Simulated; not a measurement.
`O=CO[SiH2]F` and `O=CO[SiH2]CO` differ in one atom or group.

PBE0-D4/def2-TZVP geometries, multiplicity 1. Each molecule was computed in one conformer, which needn't be the lowest.

```
                                        property  `O=CO[SiH2]F`
              HOMO energy (PBE0/def2-TZVPP) / eV          -8.79
             HOMO energy (B3LYP/def2-TZVPP) / eV          -8.54
size of the dipole moment (B3LYP/def2-TZVPP) / D           2.29
           LUMO energy (ωB97M-V/def2-TZVPP) / eV           1.49
           HOMO–LUMO gap (B3LYP/def2-TZVPP) / eV           7.55
            HOMO–LUMO gap (PBE0/def2-TZVPP) / eV           8.09
```

Give the same properties after the change, and the shifts. (Estimate.)

Computed: 
```tsv
property	`O=CO[SiH2]CO`	shift
HOMO energy (PBE0/def2-TZVPP) / eV	-8.21	0.58
HOMO energy (B3LYP/def2-TZVPP) / eV	-7.97	0.57
size of the dipole moment (B3LYP/def2-TZVPP) / D	1.30	-0.99
LUMO energy (ωB97M-V/def2-TZVPP) / eV	1.77	0.28
HOMO–LUMO gap (B3LYP/def2-TZVPP) / eV	7.32	-0.23
HOMO–LUMO gap (PBE0/def2-TZVPP) / eV	7.87	-0.22
```

With PBE0 the HOMO rises by 0.58 eV and the LUMO rises by 0.36 eV, so the gap narrows by about 0.22 eV. PBE moves the HOMO by 0.58 eV and ωB97M-V by 0.60 eV. Dipoles are sizes alone; their direction can turn.

B3LYP here is the variant with VWN-RPA as its local correlation; programs differ in this.

Positive LUMOs are unbound, so they and the gaps depend on the basis.

Wall times of runs on species here (8 to 12 atoms): PBE0-D4/def2-TZVPP single point (2 runs), 2.6 to 3.2 s each on 2 to 4 threads; B97M-V/def2-TZVPP single point, 10 s on 2 threads; PBE0-D4/def2-TZVP relaxation (2 runs), 28 to 38 s each on 2 to 4 threads; PBE0-D4/def2-TZVP vibrational analysis, 1.7 min on 2 threads. The processor was Arm Neoverse V2. The hosts were shared, and the program was a development build.
